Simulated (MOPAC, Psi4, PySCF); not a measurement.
Torsional profile of C2H5ClSi2, SMILES C#C[SiH2][SiH2]Cl. Scanned: dihedral C2–Si3–Si4–Cl5; all other coordinates were relaxed at GFN2-xTB. GFN2-xTB can order the conformers of Si and Ge chains otherwise than DFT does. Points at φ and −φ are mirror images. Heavy atoms are numbered in the order of the SMILES C#C[SiH2][SiH2]Cl, hydrogens after them in the order of the atoms that carry them; the mirror image has the same energies with the sign of each dihedral reversed.

RHF/3-21G = restricted Hartree-Fock/3-21G // GFN2-xTB run with PySCF; PM6, restricted, heats of formation // GFN2-xTB (MOPAC); PM7, restricted, heats of formation // GFN2-xTB (MOPAC); MP2/cc-pVTZ = DF-MP2 (frozen core)/cc-pVTZ // GFN2-xTB run with Psi4.

Energies relative to the lowest point of each profile, in kcal/mol; the last columns give the difference from MP2:

```
φ / °  RHF/3-21G   PM6   PM7  MP2/cc-pVTZ  RHF/3-21G − MP2/cc-pVTZ  PM6 − MP2/cc-pVTZ  PM7 − MP2/cc-pVTZ
-----  ---------  ----  ----  -----------  -----------------------  -----------------  -----------------
-165        0.21  0.08  0.16         0.18                     0.04              -0.09              -0.02
-150        0.75  0.31  0.50         0.62                     0.13              -0.31              -0.12
-135        1.30  0.52  0.83         1.07                     0.23              -0.54              -0.23
-120        1.60  0.61  0.98         1.26                     0.34              -0.65              -0.28
-105        1.54  0.54  0.85         1.09                     0.45              -0.56              -0.24
-90         1.24  0.34  0.54         0.69                     0.55              -0.35              -0.15
-75         0.96  0.16  0.19         0.29                     0.68              -0.13              -0.10
-60         0.92  0.08  0.00         0.13                     0.79              -0.05              -0.13
-45         1.19  0.16  0.03         0.31                     0.88              -0.15              -0.28
-30         1.65  0.35  0.23         0.74                     0.91              -0.39              -0.50
-15         2.06  0.56  0.48         1.16                     0.90              -0.60              -0.68
0           2.23  0.64  0.58         1.35                     0.88              -0.71              -0.77
15          2.06  0.56  0.48         1.16                     0.90              -0.60              -0.68
30          1.65  0.35  0.23         0.74                     0.91              -0.39              -0.50
45          1.19  0.16  0.03         0.31                     0.88              -0.15              -0.28
60          0.92  0.08  0.00         0.13                     0.79              -0.05              -0.13
75          0.96  0.16  0.19         0.29                     0.68              -0.13              -0.10
90          1.24  0.34  0.54         0.69                     0.55              -0.35              -0.15
105         1.54  0.54  0.85         1.09                     0.45              -0.56              -0.24
120         1.60  0.61  0.98         1.26                     0.34              -0.65              -0.28
135         1.30  0.52  0.83         1.07                     0.23              -0.54              -0.23
150         0.75  0.31  0.50         0.62                     0.13              -0.31              -0.12
165         0.21  0.08  0.16         0.18                     0.04              -0.09              -0.02
180         0.00  0.00  0.03         0.00                     0.00               0.00               0.03
```

RHF/3-21G is furthest from MP2/cc-pVTZ at -30 (0.91 kcal/mol, above); its mean absolute difference over the points is 0.53 kcal/mol.

PM6 is furthest from MP2/cc-pVTZ at 0 (-0.71 kcal/mol, below); its mean absolute difference over the points is 0.35 kcal/mol.

PM7 is furthest from MP2/cc-pVTZ at 0 (-0.77 kcal/mol, below); its mean absolute difference over the points is 0.26 kcal/mol.
